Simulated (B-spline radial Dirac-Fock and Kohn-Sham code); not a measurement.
Calculated with a radial B-spline solver, using Dirac-Fock energy differences between relaxed states, corrected for Breit and QED terms. Free atoms and ions in their tabulated ground configurations, energies from the vacuum level.

Question: Order these levels by binding energy, lowest first.
A. Nd⁺ 6s
B. Se⁺ 4p
C. At⁺ 6p
D. Lr⁺ 7s
E. Nb⁺ 4d
F. Ge⁺ 4s

Answer: A (9.98 eV), E (12.46 eV), D (13.09 eV), C (18.10 eV), B (19.52 eV), F (22.90 eV).
